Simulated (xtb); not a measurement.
xtb input (GFN2-xTB):

```bash
xtb mol.xyz --gfn 2 --ohess tight --chrg 0 --uhf 1
```
mol.xyz:
```
15

C      0.10606023    -1.86108537    -0.30476869
C     -0.23195408    -0.38495026    -0.09917713
O      0.85466150     0.37881819     0.32712944
C      1.03583630     0.40358326     1.71398873
O     -0.70132401     0.07171221    -1.43586773
C     -1.22725988     1.40364181    -1.36199439
H      0.42050521    -2.28451734     0.68848433
H     -0.74707175    -2.39353660    -0.67937322
H      0.93554764    -1.97030215    -0.95273234
H      1.27950213    -0.60130606     2.04717212
H      0.16344835     0.80448302     2.20787088
H      1.90227282     0.99702939     1.95616574
H     -2.00006269     1.47921796    -0.69356934
H     -1.57680736     1.69949551    -2.34908535
H     -0.41602949     2.10698462    -1.11252899
```

Output:

```
-----------------------------------------------------------
     |                   =====================                   |
     |                           x T B                           |
     |                   =====================                   |
     |                         S. Grimme                         |
     |          Mulliken Center for Theoretical Chemistry        |
     |                    University of Bonn                     |
      -----------------------------------------------------------

   xtb is free software: you can redistribute it and/or modify it under
   the terms of the GNU Lesser General Public License as published by
   the Free Software Foundation, either version 3 of the License, or
   (at your option) any later version.

   xtb is distributed in the hope that it will be useful,
   but WITHOUT ANY WARRANTY; without even the implied warranty of
   MERCHANTABILITY or FITNESS FOR A PARTICULAR PURPOSE.  See the
   GNU Lesser General Public License for more details.

   Cite this work as:
   * C. Bannwarth, E. Caldeweyher, S. Ehlert, A. Hansen, P. Pracht,
     J. Seibert, S. Spicher, S. Grimme, WIREs Comput. Mol. Sci., 2020, 11,
     e01493. DOI: 10.1002/wcms.1493

   for GFN2-xTB:
   * C. Bannwarth, S. Ehlert and S. Grimme., J. Chem. Theory Comput., 2019,
     15, 1652-1671. DOI: 10.1021/acs.jctc.8b01176
   for GFN1-xTB:
   * S. Grimme, C. Bannwarth, P. Shushkov, J. Chem. Theory Comput., 2017,
     13, 1989-2009. DOI: 10.1021/acs.jctc.7b00118
   for GFN0-xTB:
   * P. Pracht, E. Caldeweyher, S. Ehlert, S. Grimme, ChemRxiv, 2019, preprint.
     DOI: 10.26434/chemrxiv.8326202.v1
   for GFN-FF:
   * S. Spicher and S. Grimme, Angew. Chem. Int. Ed., 2020, 59, 15665-15673.
     DOI: 10.1002/anie.202004239

   for ALPB and GBSA implicit solvation:
   * S. Ehlert, M. Stahn, S. Spicher, S. Grimme, J. Chem. Theory Comput.,
     2021, 17, 4250-4261. DOI: 10.1021/acs.jctc.1c00471

   for ddCOSMO and CPCM-X implicit solvation:
   * M. Stahn, S. Ehlert, S. Grimme, J. Phys. Chem. A,
     2023, XX, XXXX-XXXX. DOI: 10.1021/acs.jpca.3c04382

   for DFT-D4:
   * E. Caldeweyher, C. Bannwarth and S. Grimme, J. Chem. Phys., 2017,
     147, 034112. DOI: 10.1063/1.4993215
   * E. Caldeweyher, S. Ehlert, A. Hansen, H. Neugebauer, S. Spicher,
     C. Bannwarth and S. Grimme, J. Chem. Phys., 2019, 150, 154122.
     DOI: 10.1063/1.5090222
   * E. Caldeweyher, J.-M. Mewes, S. Ehlert and S. Grimme, Phys. Chem. Chem. Phys.
     2020, 22, 8499-8512. DOI: 10.1039/D0CP00502A

   for sTDA-xTB:
   * S. Grimme and C. Bannwarth, J. Chem. Phys., 2016, 145, 054103.
     DOI: 10.1063/1.4959605

   in the mass-spec context:
   * V. Asgeirsson, C. Bauer and S. Grimme, Chem. Sci., 2017, 8, 4879.
[...]
   6 C    8 O           4     1.3941394     1.4048962     1.3783293

           -------------------------------------------------
          |               Frequency Printout                |
           -------------------------------------------------
 projected vibrational frequencies (cm⁻¹)
eigval :       -0.00    -0.00    -0.00     0.00     0.00     0.00
eigval :       68.01    68.76   150.49   170.65   191.67   216.87
eigval :      290.03   380.23   414.60   530.89   813.63   942.94
eigval :     1034.47  1071.62  1087.87  1118.24  1121.24  1148.83
eigval :     1160.94  1253.71  1285.31  1380.42  1398.28  1405.50
eigval :     1454.08  1462.21  1465.59  1475.82  1478.16  1486.59
eigval :     2881.92  2915.24  2928.60  2939.75  2953.00  3009.88
eigval :     3019.66  3019.98  3065.26
 reduced masses (amu)
   1: 11.77   2: 11.42   3: 11.09   4: 10.15   5: 11.27   6: 11.42   7:  9.87   8: 10.14
   9:  1.54  10:  2.22  11:  4.35  12:  8.62  13:  8.58  14: 10.85  15: 10.72  16: 11.71
  17: 11.05  18:  6.52  19:  4.83  20:  9.60  21: 11.99  22:  3.85  23:  3.81  24:  6.06
  25:  7.64  26: 11.41  27: 11.74  28:  3.28  29:  2.63  30:  2.52  31:  1.55  32:  1.58
  33:  1.58  34:  1.56  35:  1.59  36:  1.57  37:  1.72  38:  1.87  39:  1.90  40:  1.52
Molecule has no symmetry elements
It seems to be the C1 point group
  41:  1.48  42:  1.66  43:  1.69  44:  1.71  45:  1.72
 IR intensities (km·mol⁻¹)
   1:  0.32   2:  0.02   3:  0.09   4:  0.29   5:  0.03   6:  0.15   7: 11.66   8:  3.23
   9:  0.90  10:  2.00  11:  0.88  12:  3.83  13:  0.75  14:  4.28  15:  2.11  16:  5.81
  17:  3.31  18: 25.45  19: 10.02  20: 38.83  21: 10.51  22:  4.37  23:  4.20  24:  4.95
  25: 41.33  26:315.86  27:113.42  28:  9.57  29:  3.89  30:  1.60  31:  3.86  32:  0.38
  33:  9.75  34:  8.63  35:  6.02  36:  2.11  37: 41.08  38: 44.86  39: 41.05  40: 41.00
  41: 33.43  42: 29.29  43: 17.82  44: 19.29  45: 11.45
 Raman intensities (Ä⁴*amu⁻¹)
   1:  0.00   2:  0.00   3:  0.00   4:  0.00   5:  0.00   6:  0.00   7:  0.00   8:  0.00
   9:  0.00  10:  0.00  11:  0.00  12:  0.00  13:  0.00  14:  0.00  15:  0.00  16:  0.00
  17:  0.00  18:  0.00  19:  0.00  20:  0.00  21:  0.00  22:  0.00  23:  0.00  24:  0.00
  25:  0.00  26:  0.00  27:  0.00  28:  0.00  29:  0.00  30:  0.00  31:  0.00  32:  0.00
  33:  0.00  34:  0.00  35:  0.00  36:  0.00  37:  0.00  38:  0.00  39:  0.00  40:  0.00
  41:  0.00  42:  0.00  43:  0.00  44:  0.00  45:  0.00
 output can be read by thermo (or use thermo option).
 writing <g98.out> molden fake output.
 recommended (thermochemical) frequency scaling factor: 1.0
           -------------------------------------------------
          |             Thermodynamic Functions             |
           -------------------------------------------------

c1  symmetry found (for desy threshold:  0.10E+00) used in thermo

          ...................................................
          :                      SETUP                      :
          :.................................................:
          :  # frequencies                          39      :
          :  # imaginary freq.                       0      :
          :  linear?                             false      :
          :  only rotor calc.                    false      :
          :  symmetry                               c1      :
          :  rotational number                       1      :
          :  scaling factor                  1.0000000      :
          :  rotor cutoff                   50.0000000 cm⁻¹ :
          :  imag. cutoff                  -20.0000000 cm⁻¹ :
          :.................................................:

    mode    ω/cm⁻¹     T·S(HO)/kcal·mol⁻¹    T·S(FR)/kcal·mol⁻¹   T·S(vib)
   ------------------------------------------------------------------------
       1     68.01    -1.25528 ( 77.39%)    -0.96502 ( 22.61%)    -1.18964
       2     68.76    -1.24882 ( 78.15%)    -0.96176 ( 21.85%)    -1.18609
       3    150.49    -0.79489 ( 98.80%)    -0.72995 (  1.20%)    -0.79411
       4    170.65    -0.72400 ( 99.27%)    -0.69272 (  0.73%)    -0.72377
       5    191.67    -0.65940 ( 99.54%)    -0.65833 (  0.46%)    -0.65940
       6    216.87    -0.59184 ( 99.72%)    -0.62175 (  0.28%)    -0.59193
       7    290.03    -0.43940 ( 99.91%)    -0.53567 (  0.09%)    -0.43949
   ------------------------------------------------------------------------

   temp. (K)  partition function   enthalpy   heat capacity  entropy
                                   cal/mol     cal/K/mol   cal/K/mol   J/K/mol
 298.15  VIB   239.                 3506.216     20.914     22.208
         ROT  0.161E+06              888.752      2.981     26.804
         INT  0.384E+08             4394.968     23.895     49.012
         TR   0.814E+27             1481.254      4.968     39.357
         TOT                        5876.2224    28.8628    88.3690   369.7360

       T/K    H(0)-H(T)+PV         H(T)/Eh          T*S/Eh         G(T)/Eh
   ------------------------------------------------------------------------
    298.15    0.936436E-02    0.132980E+00    0.419870E-01    0.909929E-01
   ------------------------------------------------------------------------

         :::::::::::::::::::::::::::::::::::::::::::::::::::::
         ::                  THERMODYNAMIC                  ::
         :::::::::::::::::::::::::::::::::::::::::::::::::::::
Note: The following floating-point exceptions are signalling: IEEE_UNDERFLOW_FLAG IEEE_DENORMAL
normal termination of xtb
         :: total free energy         -21.115357603647 Eh   ::
         ::.................................................::
         :: total energy              -21.206350472022 Eh   ::
         :: zero point energy           0.123615488595 Eh   ::
         :: G(RRHO) w/o ZPVE           -0.032622620219 Eh   ::
         :: G(RRHO) contrib.            0.090992868376 Eh   ::
         :::::::::::::::::::::::::::::::::::::::::::::::::::::

optimized geometry written to: xtbopt.xyz

           -------------------------------------------------
          | TOTAL ENERGY              -21.206350472022 Eh   |
          | TOTAL ENTHALPY            -21.073370626955 Eh   |
          | TOTAL FREE ENERGY         -21.115357603647 Eh   |
          | GRADIENT NORM               0.000166464750 Eh/α |
          | HOMO-LUMO GAP               7.925652326355 eV   |
           -------------------------------------------------

------------------------------------------------------------------------
------------------------------------------------------------------------
 total:
 SCF:
 ANC optimizer:
 analytical hessian:
```
